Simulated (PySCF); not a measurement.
## A search over the determinants of HAt

Unrestricted PBE0; PySCF, scalar-relativistic core potentials, basis sets H def2-TZVP, At def2-TZVP with ECP60. Outer shells of the fragments: H 1s1; At 5d10 6s2 6p5.

Followed along the bond (rough minima from three points):

```
2Ms+1  unpaired  ⟨S²⟩ at the start  R at minimum (Å)  Te (eV)
    1      none               0.00              1.70     0.00
    3  σ ↑, π ↑               2.01  none in the scan   ≤ 3.75
```

Solutions found at the starting distance of 1.745 Å, counted from the lowest of them; the search is not exhaustive and high or unbound solutions are not listed, so other states can lie among these:

```json
{"2Ms+1": "1", "unpaired": "none", "term": "¹Σ⁺", "E (eV)": "0.00", "⟨S²⟩": "0.00", "⟨Lz²⟩": "0.00", "μ (D)": "-0.12"}
{"2Ms+1": "3", "unpaired": "σ ↑, π ↑", "term": "³Π", "E (eV)": "4.24", "⟨S²⟩": "2.01", "⟨Lz²⟩": "1.01", "μ (D)": "0.79"}
{"2Ms+1": "1", "unpaired": "σ ↓, π ↑", "term": "mixed", "E (eV)": "4.42", "⟨S²⟩": "1.01", "⟨Lz²⟩": "1.01", "μ (D)": "0.68"}
{"2Ms+1": "3", "unpaired": "σ ↑↑", "term": "³Σ⁺", "E (eV)": "6.41", "⟨S²⟩": "2.00", "⟨Lz²⟩": "0.00", "μ (D)": "-0.51"}
```

A term symbol is given only where ⟨S²⟩ and ⟨Lz²⟩ are close to those of a pure state; real π, δ and φ orbitals otherwise mix terms. A positive dipole means H(−)At(+).

These are scalar-relativistic numbers at best; spin–orbit coupling would shift them, the dissociation energy most. Counting both spins, an empty level lies below a filled one in some of these solutions, because spin and occupation are held.

Run time: the PySCF run behind this (2 atoms in its input) took 7 s (wall time) on one thread of Arm Neoverse V2. The host was shared with other jobs, which can slow a run.
